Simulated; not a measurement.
Computed with an electronic-structure code on PBE0-D4/def2-TZVP structures; ΔE is electronic, products minus reactants. CCSD(T)/CBS adds triple-zeta CCSD(T) − MP2 to the extrapolated MP2 energy (def2 sets, frozen cores). This one scheme is used for every species. Each species was taken in one conformer, which may not be the lowest.

Reaction (redistribution): `NB(N)N` + `COB(F)F` → `COB(N)N` + `NB(F)F`

```csv
species,CCSD(T)/CBS(def2) energy (Eh)
`NB(N)N`,-192.64351
`COB(F)F`,-339.57759
`COB(N)N`,-251.76695
`NB(F)F`,-280.46129
```

Question: Work out ΔE.

Answer: ΔE = (-251.76695) + (-280.46129) − (-192.64351) − (-339.57759) = -0.00714 Eh = -18.7 kJ/mol.

Largest T1 diagnostic among the species: 0.012.

Leaving LDA and LC-ωPBE aside and taking each functional with its dispersion term where it has one, the values, not all of them listed here, spread over 3.0 kJ/mol, from B97M-V to B2PLYP. At CCSD(T), def2-SVP lies −4.5 kJ/mol from the extrapolated value and def2-TZVPP −1.5 kJ/mol.

Wall times of runs on species here (6 to 12 atoms): PBE0-D4/def2-TZVPP single point (4 runs), 1.7 to 4.3 s each; PBE0-D4/def2-TZVP vibrational analysis (3 runs), 53 s to 1.9 min each. They ran on 2 to 4 threads of Arm Neoverse V2 (where recorded). Some hosts were shared, and the program was a development build.
